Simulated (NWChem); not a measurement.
```json
[
 {"": "A", "SMILES": "[Cl][Rb]", "formula": "RbCl", "geometry optimised at": "PBE0/def2-SVP"},
 {"": "B", "SMILES": "[TiH3][I]", "formula": "TiH3I", "geometry optimised at": "PBE0/def2-SVP"},
 {"": "C", "SMILES": "[Pb]([NH2])[SiH3]", "formula": "PbSiNH5, singlet", "geometry optimised at": "PBE0/def2-SVP"},
 {"": "D", "SMILES": "[CH3][Ga]([CH3])[NH2]", "formula": "C2H8GaN", "geometry optimised at": "PBE0/def2-SVP"}
]
```

Rank by lowest singlet excitation energy, lowest first, as NWChem gives it at LRC-wPBEh/def2-SVP, full TDDFT; def2 core potentials past Kr. Flexible species stand in one conformer each, which need not be the lowest.

C (2.86 eV), B (3.29 eV), A (3.96 eV), D (6.52 eV)
